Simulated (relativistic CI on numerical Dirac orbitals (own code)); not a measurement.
## What each ingredient does to the levels of Bh VI

Base calculation: Dirac-Coulomb-Breit CI, separate exchange-only KLI orbitals for each configuration, QED by a radiative potential, valence Slater integrals scaled by 0.85, P86 correlation energy added to each configuration.

CI space (outside the closed core [Xe] 4f14 5d10 6s2): 5f¹⁴6p⁶6d², 5f¹⁴6p⁶6d7s, 5f¹⁴6p⁶7s², 5f¹⁴6p⁶6d7p, 5f¹⁴6p⁶6d6f, 5f¹⁴6p⁶7s7p, 5f¹⁴6p⁶6f², 5f¹⁴6p⁶6d6g, 5f¹⁴6p⁶6d8s, 5f¹⁴6p⁶6d7d, 5f¹⁴6p⁵6d³, 5f¹⁴6p⁶6d8p, 5f¹⁴6p⁶6f7s, 5f¹⁴6p⁶7p², 5f¹⁴6p⁶5g², 5f¹³6p⁶6d³. Levels of other configurations are missing.

Variants: (1) Slater integrals left unscaled; (2) no correlation estimate; (3) configuration mixing switched off; (4) non-relativistic limit. Shifts of the energy above 5f¹⁴6p⁶6d² ³F2, in cm⁻¹, for the lowest level and the first level of each name with at least 55 % of one term (blank where a level changes its place among those of its configuration and J or its character, or is not in the variant):

| Level | Base | Δ(1) | Δ(2) | Δ(3) | Δ(4) |
| --- | --- | --- | --- | --- | --- |
| 5f¹⁴6p⁶6d² ³F2 | 0.0 | 0.0 | 0.0 | 0.0 | 0.0 |
| 5f¹⁴6p⁶6d² ³P0 | 13953.0 | +2051.3 | -12.4 | +567.3 | -4014.9 |
| 5f¹⁴6p⁶6d² ³F3 | 14854.1 | -159.5 | +15.6 | -317.3 | -14854.1 |
| 5f¹⁴6p⁶6d² ³F4 | 23127.3 | +663.4 | +14.6 | -276.0 | -23127.3 |
| 5f¹⁴6p⁶6d² ³P1 | 24582.3 | +1498.6 | +10.3 | -45.0 | -14644.2 |
| 5f¹⁴6p⁶6d² ¹G4 | 36966.9 | +1408.9 | +14.1 | -259.2 | -23084.2 |
| 5f¹⁴6p⁶6d² ³P2 | 38217.2 | +878.0 | -358.4 |  | -28279.1 |
| 5f¹⁴6p⁶6d7s ³D1 | 45611.1 | +578.1 | -3149.8 | -388.1 | +83990.4 |
| 5f¹⁴6p⁶6d7s ³D2 | 49440.8 | +995.4 | -2864.7 | -1365.2 | +80160.7 |
| 5f¹⁴6p⁶6d² ¹S0 | 55381.3 | +3531.0 | -321.6 | +3718.6 | -21807.8 |
| 5f¹⁴6p⁶6d7s ³D3 | 62851.6 | +484.7 | -3149.7 | -406.5 | +66750.0 |
| 5f¹⁴6p⁶6d7s ¹D2 | 72918.2 | +2768.7 | -2966.2 | -2070.6 | +61853.1 |
| 5f¹⁴6p⁶7s² ¹S0 | 101965.0 | +1146.1 | -5035.3 | -228.4 | +161549.5 |
| 5f¹⁴6p⁶6d7p ³F°2 | 115786.5 | -304.8 | -4682.2 | +604.7 |  |
| 5f¹⁴6p⁶7s7p ³P°0 | 157669.3 | -962.0 | -6323.7 | +1745.0 |  |
| 5f¹⁴6p⁶6d7p ³P°0 | 170319.6 | +1808.6 | -4950.1 | -2075.6 | +17630.3 |
| 5f¹⁴6p⁶6d7p ³F°4 | 181081.5 | +595.1 | -4689.8 | -79.5 | +2069.9 |
| 5f¹⁴6p⁶6d7p ³D°3 | 182523.0 | +751.4 | -4700.4 | +1344.8 |  |
| 5f¹⁴6p⁶6d7p ¹P°1 | 187122.3 | +1203.8 |  |  |  |
| 5f¹⁴6p⁶7s7p ³P°2 | 209175.5 | +96.5 | -6580.1 | -114.9 |  |
| 5f¹⁴6p⁶7s7p ¹P°1 | 226953.2 | +3273.6 |  |  |  |
| 5f¹⁴6p⁶6d6f ³H°4 | 245657.0 | -467.0 | -5241.8 | +243.7 |  |

At this charge configurations can still be misplaced by up to about 7 % of their energy. Levels and lines within the n = 5 or 6 shells can be off by up to 10 % or somewhat more, and those that change n by about 2 %, since core polarisation is missing.

Ionisation energy from the two ground configurations alone: base 62.23 eV; Slater integrals left unscaled 62.34 eV; no correlation estimate 61.01 eV. The NIST ASD value (semi-empirical) is 62.1 eV.

LS names give the leading component of a level, which can be under half, so a name can repeat, a term be missing and a line seem to break the LS rules.

Timing: 5 timed runs behind this needed 1.5 to 2.1 s of wall time each (median 2.1 s), on one thread (processor not recorded).
